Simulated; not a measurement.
Computed with an electronic-structure code on PBE0-D4/def2-TZVP structures; ΔE is electronic, products minus reactants. CCSD(T)/CBS adds triple-zeta CCSD(T) − MP2 to the extrapolated MP2 energy (def2 sets, frozen cores). Functionals use def2-TZVPP. def2 core potentials past Kr. For I outer-core shells are correlated without core-valence functions, which leaves a few kJ/mol of doubt a bond. One conformer a species, not always the lowest.

Consider the ligand exchange at the Si–I bond: `C[SiH](O)I` + `O[SiH3]` → `C[SiH](O)O[SiH3]` + HI.

Q: Is it downhill or uphill in electronic energy at CCSD(T)/CBS, and by how much? (Estimate.)

A: the program gave: Downhill: ΔE = -0.36 eV.

Q: What do these levels give: ωB97X-V, r2SCAN, PBE0, SCS-MP2/def2-QZVPP, MP2/CBS(def2), CCSD/CBS(def2)? (Best estimate.)

A: Computed: ωB97X-V -0.40, r2SCAN -0.35, PBE0 -0.27, SCS-MP2/def2-QZVPP -0.38, MP2/CBS(def2) -0.26, CCSD/CBS(def2) -0.39 eV.

Largest T1 diagnostic among the species: 0.011.

From PBE to PBE0 (25 % exact exchange), in def2-TZVPP and without D4, ΔE moves by −0.04 eV. In def2-TZVPP, CCSD(T) changes the Hartree–Fock value by +0.08 eV (the triples alone add +0.03 eV) and MP2 changes it by +0.19 eV.

Wall times of runs on species here: PBE0-D4/def2-TZVP relaxation (4 runs), 2 to 52 s each. They ran on 2 to 4 threads of AMD EPYC 7R13 or Arm Neoverse V1 (where recorded), plus one NVIDIA H100 GPU for one of the runs. Some shared hosts and GPUs; development build.
